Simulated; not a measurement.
Mulliken charges of `C=C[SiH](F)F` from PBE/def2-TZVPP (PBE0-D4/def2-TZVP geometry).

```json
{"atom": "C1", "x (Å)": "0.749", "y (Å)": "-0.696", "z (Å)": "-1.161", "charge (e)": "-0.171"}
{"atom": "C2", "x (Å)": "-0.228", "y (Å)": "-0.669", "z (Å)": "-0.257", "charge (e)": "-0.188"}
{"atom": "Si3", "x (Å)": "-0.411", "y (Å)": "0.706", "z (Å)": "0.947", "charge (e)": "0.710"}
{"atom": "F4", "x (Å)": "0.673", "y (Å)": "1.821", "z (Å)": "0.615", "charge (e)": "-0.273"}
{"atom": "F5", "x (Å)": "-1.845", "y (Å)": "1.376", "z (Å)": "0.803", "charge (e)": "-0.274"}
{"atom": "H6", "x (Å)": "1.479", "y (Å)": "0.105", "z (Å)": "-1.235", "charge (e)": "0.104"}
{"atom": "H7", "x (Å)": "0.860", "y (Å)": "-1.514", "z (Å)": "-1.867", "charge (e)": "0.104"}
{"atom": "H8", "x (Å)": "-0.933", "y (Å)": "-1.498", "z (Å)": "-0.225", "charge (e)": "0.088"}
{"atom": "H9", "x (Å)": "-0.255", "y (Å)": "0.322", "z (Å)": "2.364", "charge (e)": "-0.100"}
```

Problem. By hand: the dipole of these point charges (1 e Å = 4.8032 D).

Solution. Σ q r = (0.131, -0.439, -0.048) e Å, of length 0.461 e Å = 2.21 D.

Problem. How does the dipole of the full density compare? (An estimate is asked.)

Solution. Computed: (0.119, -0.400, -0.104) e Å, 2.07 D; the point charges give 1.07 times that, at 8° from its direction.

Point charges leave out the atoms' own dipoles, such as those of lone pairs, and Mulliken's split depends on the basis, so the close match here is no proof of good charges.

Wall times of runs on this molecule (9 atoms): PBE0-D4/def2-TZVPP single point, 4.4 s; PBE0-D4/def2-TZVP relaxation, 66 s; PBE0-D4/def2-TZVP vibrational analysis, 3.5 min. They ran on 2 threads (processor not recorded). The program was a development build.
